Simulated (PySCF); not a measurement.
Fl¹⁰²⁺ (flerovium, charge +102): Hartree-Fock from Schrödinger to Dirac-Coulomb-Breit

Occupied: 1s1/2, 2s1/2, 2p1/2, 2p3/2, 3s1/2. Hartree-Fock calculated with PySCF 2.14 in an uncontracted even-tempered set (15 s from 24 bohr⁻², ratio 2.7; 14 p from 28 bohr⁻², ratio 2.7), Gaussian nucleus throughout. NR is non-relativistic, sf-X2C the spin-free one-electron X2C Hamiltonian, X2C adds the bare one-electron spin-orbit term, X2C-SNSO screens it by Boettger's factors, DC is four-component Dirac-Coulomb, and the Gaunt and Breit terms are added at first order (total energies over the DC spinors, levels after relaxing the spinors in that mean field). QED terms are absent. Levels marked empty are virtual spinors of this ion; the basis has s and p functions only, so 3d, which can lie below the n = 4 levels, is absent.

| Hamiltonian | E (hartree) |
| --- | --- |
| NR | -26247.1575 |
| sf-X2C | -32092.6737 |
| X2C | -32432.1277 |
| X2C-SNSO | -32416.8080 |
| DC | -32457.9085 |
| DC+Gaunt | -32389.9600 |
| DC+Breit | -32395.2914 |

| level (eV) | NR | sf-X2C | X2C | X2C-SNSO | DC | DC+Gaunt | DC+Breit |
| --- | --- | --- | --- | --- | --- | --- | --- |
| 1s1/2 | -168862.8 | -214004.0 | -213723.8 | -213736.6 | -214241.5 | -213148.9 | -213212.8 |
| 2s1/2 | -39374.9 | -53140.9 | -53067.9 | -53071.0 | -53174.3 | -53025.4 | -53039.7 |
| 2p1/2 | -38750.8 | -42540.1 | -52409.7 | -52123.0 | -52259.3 | -52009.8 | -52026.4 |
| 2p3/2 | -38750.8 | -42540.1 | -39854.3 | -39896.0 | -39943.5 | -39820.7 | -39839.1 |
| 3s1/2 | -16828.1 | -21176.9 | -21163.1 | -21163.7 | -21188.9 | -21148.2 | -21153.4 |
| 3p1/2 (empty) | -16451.4 | -18020.0 | -20710.7 | -20636.0 | -20672.5 | -20609.3 | -20615.7 |
| 3p3/2 (empty) | -16451.4 | -18020.0 | -17247.1 | -17259.2 | -17270.3 | -17237.9 | -17244.5 |
| 4s1/2 (empty) | -9207.7 | -10959.6 | -10954.3 | -10954.6 | -10963.9 | -10949.0 | -10951.2 |

Question: How large are the two-electron picture-change error of X2C and the Breit correction in the total energy?

Answer: X2C-1e lies 25.7808 hartree above Dirac-Coulomb; Gaunt adds 67.9485 and the full Breit term 62.6172 hartree.

| interval (eV) | X2C | X2C-SNSO | DC | DC+Gaunt | DC+Breit |
| --- | --- | --- | --- | --- | --- |
| 2p3/2 − 2p1/2 | 12560 | 12230 | 12320 | 12190 | 12190 |
| 3p3/2 − 3p1/2 | 3464 | 3377 | 3402 | 3371 | 3371 |

Weight of the small component: 1s1/2 0.216, 2s1/2 0.0544, 2p1/2 0.0549, 2p3/2 0.0414, 3s1/2 0.0213, 3p1/2 0.0212, 3p3/2 0.0175, 4s1/2 0.0106.

The whole ladder took 78 s of wall time on 1 thread of Neoverse-V1 (shared host), launched as `OMP_NUM_THREADS=1 python relrun3.py TASK.json OUT` (a driver that calls PySCF for each Hamiltonian).

Dirac-Coulomb iterations, started from the X2C spinors:

```
with_ssss True, with_gaunt False, with_breit False
light speed = 137.03599967994
init E= -31898.1251733941
cycle= 1 E= -32457.8809481304  delta_E= -560  |g|= 16.1  |ddm|= 0.44
cycle= 2 E= -32457.9085137529  delta_E= -0.0276  |g|= 0.214  |ddm|= 0.0214
cycle= 3 E= -32457.9085286433  delta_E= -1.49e-05  |g|= 0.00379  |ddm|= 0.000728
cycle= 4 E= -32457.9085286492  delta_E= -5.85e-09  |g|= 3.17e-05  |ddm|= 1.19e-05
```
